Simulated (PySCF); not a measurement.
# Orbital picture of AlAt

BP86 at R = 2.652 Å; basis Al def2-SVP, At def2-SVP with ECP60; scalar-relativistic core potentials; PySCF 2.14. State: ¹Σ⁺ (singlet), closed shell. Only the outer orbitals are listed, counted within each symmetry, core potentials removing the inner ones.

```json
{"orbital": "7σ", "occ.": "2", "ε (eV)": "-18.82", "on Al (%)": "2", "main shells (%)": "97 At s"}
{"orbital": "8σ", "occ.": "2", "ε (eV)": "-9.12", "on Al (%)": "59", "main shells (%)": "56 Al s, 39 At p"}
{"orbital": "4π", "occ.": "2", "ε (eV)": "-6.39", "on Al (%)": "7", "main shells (%)": "92 At p"}
{"orbital": "4π", "occ.": "2", "ε (eV)": "-6.39", "on Al (%)": "7", "main shells (%)": "92 At p"}
{"orbital": "9σ", "occ.": "2", "ε (eV)": "-5.87", "on Al (%)": "60", "main shells (%)": "40 At p, 40 Al s, 19 Al p"}
{"orbital": "5π", "occ.": "0", "ε (eV)": "-2.72", "on Al (%)": "92", "main shells (%)": "92 Al p"}
{"orbital": "5π", "occ.": "0", "ε (eV)": "-2.72", "on Al (%)": "92", "main shells (%)": "92 Al p"}
{"orbital": "10σ", "occ.": "0", "ε (eV)": "-0.83", "on Al (%)": "88", "main shells (%)": "83 Al p, 15 At p"}
```

Which are the highest filled and the lowest empty level, where do they sit, and how wide is the gap?

Highest filled 9σ at -5.87 eV (in %: 40 At p, 40 Al s, 19 Al p); lowest empty 5π at -2.72 eV (in %: 92 Al p); the gap at BP86 is 3.15 eV.

```json
{
  "bond order (Mayer)": "1.17",
  "⟨S²⟩": "0.000",
  "charge on Al (Mulliken, basis-dependent)": "0.28",
  "charge on Al (Löwdin, basis-dependent)": "0.11",
  "dipole moment (positive dipole means Al(−)At(+))": "-1.49 D"
}
```

Spin–orbit coupling is left out, which matters for elements this heavy, above all for dissociation energies.
